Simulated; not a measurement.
Yb(fmdH)3 (C3H9N6Yb). The state is a doublet with charge 0. Geometry PBE-D4/def2-SVP, basis def2-TZVP.

```csv
run,HOMO (eV),LUMO (eV)
A,-4.87,-4.53
B,-5.11,-4.43
C,-5.87,-3.11
D,-6.08,-2.33
E,-7.15,0.86
```

In the def2 sets Yb takes a core potential; there is no spin–orbit coupling. B3LYP takes the VWN-RPA correlation. With an open 4f shell the SCF may have ended on a state above the lowest.

HOMO and LUMO are taken over both spins.

Q: The runs used B3LYP, BHLYP, PBE, PBE0, r2SCAN. Estimate which is which.

A: A PBE (0 % exact exchange); B r2SCAN (0 % exact exchange); C B3LYP (20 % exact exchange); D PBE0 (25 % exact exchange); E BHLYP (50 % exact exchange). Exact exchange lowers occupied and raises empty levels; among semilocal functionals meta-GGAs tend to open the gap a little, and such runs are hard to tell apart. The gap grows from 0.34 eV (PBE) to 8.00 eV (BHLYP).

Run times: 5 timed runs behind this (inputs of 19 atoms) needed 39 s to 8.8 min of wall time each (median 2.6 min), on 4 threads of Arm Neoverse V1. Of these: PBE-D4/def2-TZVP single point, 39 s. The hosts were shared, and the program was a development build.
